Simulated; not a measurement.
Reactions of C₂H₆Cl₂SSi₂, SMILES `C=C[SiH2]S[SiH](Cl)Cl`.

Gas-phase electronic energies from the program, PBE0-D4/def2-TZVP geometries. CCSD(T)/CBS is the MP2 limit (def2-TZVPP, def2-QZVPP) plus CCSD(T) − MP2 in def2-TZVPP, frozen cores. This one scheme is used for every species. Functionals use def2-TZVPP. B3LYP here is the variant with VWN-RPA as its local correlation; programs differ in this. For Ge outer-core shells are correlated without core-valence functions, which leaves a few kJ/mol of doubt a bond. Scalar relativity is left out up to krypton. One conformer a species, not always the lowest.

```csv
reaction,CCSD(T)/CBS(def2) (kJ/mol)
`C=C[SiH2]S[SiH](Cl)Cl` + NH₃ → `N[SiH](Cl)Cl` + `C=C[SiH2]S`,?
`C=C[SiH2]S[SiH](Cl)Cl` + `C[O][GeH3]` → `CO[SiH](Cl)Cl` + `C=C[SiH2][S][GeH3]`,-76
`C=C[SiH2]S[SiH](Cl)Cl` + H₂ → `C=C[SiH3]` + `S[SiH](Cl)Cl`,56
`C=C[SiH2]S[SiH](Cl)Cl` + HCl → `C=C[SiH2]Cl` + `S[SiH](Cl)Cl`,?
`C=C[SiH2]S[SiH](Cl)Cl` + CH₃NH₂ → `C=C[SiH2]N` + `CS[SiH](Cl)Cl`,-10
`C=C[SiH2]S[SiH](Cl)Cl` + `N[SiH](F)F` → `F[SiH](F)N[SiH](Cl)Cl` + `C=C[SiH2]S`,1
`C=C[SiH2]S[SiH](Cl)Cl` + `[SiH3]S` → `C=C[SiH2][SiH2]S` + `S[SiH](Cl)Cl`,69
```

(1) Fill in the missing values. (An estimate is asked.)

Largest T1 diagnostic: 0.012, for `C=C[SiH2][SiH2]S`.

Answers

(1) The program gave: `C=C[SiH2]S[SiH](Cl)Cl` + NH₃ → `N[SiH](Cl)Cl` + `C=C[SiH2]S`: +6.6 kJ/mol; `C=C[SiH2]S[SiH](Cl)Cl` + HCl → `C=C[SiH2]Cl` + `S[SiH](Cl)Cl`: -25.0 kJ/mol.

Wall-clock times of runs on species here (2 to 13 atoms): PBE0-D4/def2-TZVPP single point (19 runs), 0.05 to 9.5 s each on 2 to 4 threads, plus one NVIDIA H100 GPU for 3 of the runs; PBE0-D4/def2-TZVP vibrational analysis (16 runs), 0.15 s to 8.4 min each on 2 to 4 threads, plus one NVIDIA H100 GPU for one of the runs. They ran on AMD EPYC 7R13 or Arm Neoverse V1 (where recorded). Some hosts and some GPUs were shared, and the program was a development build.
